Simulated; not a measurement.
The seaborgium ion Sg3+, 103 electrons, occupied as [Rn] 5f14 6d3 (the NIST ground configuration).

Calculated with a radial shooting solver on a logarithmic mesh with Libxc functionals: scalar-relativistic Kohn-Sham, PBE, spin-polarised, spherical densities, finite nucleus; open shells are filled with parallel spins first (spin-orbit coupling, left out, can overturn this in heavy ions); Fermi nuclear charge, rms radius 5.97 fm (estimated from 0.836 A^(1/3) + 0.57 fm).

Energy parts (hartree):
| part | energy |
|---|---|
| total | -40452.5731 |
| kinetic | 51247.0509 |
| electron-nucleus | -105654.0073 |
| Hartree | 14567.8163 |
| exchange-correlation | -613.4329 |

Orbitals (lengths in bohr, moments of r in powers of bohr; r(max) is where P^2 peaks):
orbital  occ.  eigenvalue (hartree)      <r>    r(max)      <r^2>       <r^4>
1s down     1             -6090.417  0.01087  0.006076  0.0001702   8.798e-08
1s up       1             -6090.417  0.01087  0.006076  0.0001702   8.798e-08
2s up       1             -1208.051  0.04558   0.03813   0.002493  0.00001112
2s down     1             -1208.048  0.04558   0.03813   0.002493  0.00001112
2p up       3             -941.8997  0.04466   0.03432   0.002455  0.00001216
2p down     3             -941.8973  0.04465   0.03432   0.002455  0.00001216
3s up       1             -319.2121   0.1184    0.1094    0.01609   0.0003926
3s down     1             -319.2114   0.1184    0.1094    0.01609   0.0003926
3p up       3             -247.5414   0.1263    0.1161    0.01853   0.0005380
3p down     3             -247.5407   0.1263    0.1161    0.01853   0.0005379
3d up       5             -198.7316   0.1159   0.09577    0.01569   0.0004271
3d down     5             -198.7299   0.1159   0.09577    0.01569   0.0004271
4s up       1             -88.79626   0.2530    0.2424    0.07227    0.007439
4s down     1             -88.79422   0.2530    0.2424    0.07227    0.007439
4p up       3             -65.53997   0.2796    0.2667    0.08872     0.01138
4p down     3             -65.53814   0.2796    0.2667    0.08871     0.01138
4d up       5             -46.93813   0.2886    0.2692    0.09568     0.01387
4d down     5             -46.93590   0.2886    0.2692    0.09568     0.01387
4f up       7             -28.87733   0.2762    0.2283    0.08818     0.01323
4f down     7             -28.87527   0.2762    0.2283    0.08818     0.01322
5s up       1             -22.29860   0.5059    0.4875     0.2861      0.1138
5s down     1             -22.29347   0.5059    0.4875     0.2862      0.1138
5p up       3             -14.70098   0.5794    0.5516     0.3767      0.2006
5p down     3             -14.69678   0.5794    0.5517     0.3767      0.2006
5d up       5              -8.13106   0.6616    0.6103     0.4965      0.3662
5d down     5              -8.12708   0.6614    0.6104     0.4960      0.3650
6s up       1              -4.36421    1.082    0.9988      1.306       2.425
6s down     1              -4.33564    1.076    0.9965      1.291       2.366
6p up       3              -2.52207    1.362     1.219      2.079       6.342
6p down     3              -2.46396    1.350     1.212      2.045       6.144
5f up       7              -2.12337   0.8629    0.7032     0.8829       1.439
5f down     7              -2.10931   0.8564    0.7027     0.8673       1.372
7s up       0              -1.12508    2.537     2.312      7.149       72.30
6d up       3              -1.10385    1.971     1.662      4.419       30.91
7s down     0              -1.04731    2.553     2.330      7.236       74.12
6d down     0              -1.02082    1.972     1.646      4.437       31.46
7p up       0              -0.75661    3.286     3.020      12.00       202.5

The highest occupied level is 6d up at -30.037 eV. The configuration is held as typed, so some empty levels lie below it. The electron density at the nucleus is 2.341e+07 e/bohr^3 (large components only). Summed over all electrons, <r^2> = 51.46 bohr^2, which gives a Langevin (diamagnetic) susceptibility term of -40.8 x 10^-6 cm^3/mol. The spin density at the nucleus is -98.66 e/bohr^3 (1s -0.28, 2s -4.82, 3s 1.80, 4s 2.74, 5s 1.22, 6s -99.31). For comparison, the ionisation energy in NIST's Atomic Spectra Database is 35.5 eV (semi-empirical). In exact Kohn-Sham theory the highest level is minus the ionisation energy, but local and semilocal functionals leave it too shallow, through self-interaction and a potential that decays too fast; potentials with the right tail come closer. The density falls to 0.001 e/bohr^3 at r = 3.63 bohr.

Run time: the run behind this needed 0.39 s of wall time on one thread (processor not recorded).
